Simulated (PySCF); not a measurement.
```xyz
6

C     -1.1281    -0.4901    -0.1750
C     -0.0892     0.2812     0.0588
C      1.2557    -0.1783     0.0323
N      2.3623    -0.5142     0.0200
H     -2.2004    -0.3791    -0.2115
H     -0.2220     1.3420     0.2908
```

Charge 0, multiplicity 2.

Q: Give the Mulliken and meta-Löwdin atomic charges from PySCF with PBE-D3(BJ)/def2-TZVP // r2SCAN-D4/def2-TZVP.

A: 
```tsv
atom	Mulliken (e)	meta-Löwdin (e)
C1	-0.11	-0.08
C2	-0.04	-0.16
C3	-0.23	0.11
N4	0.06	-0.19
H5	0.17	0.16
H6	0.16	0.17
```
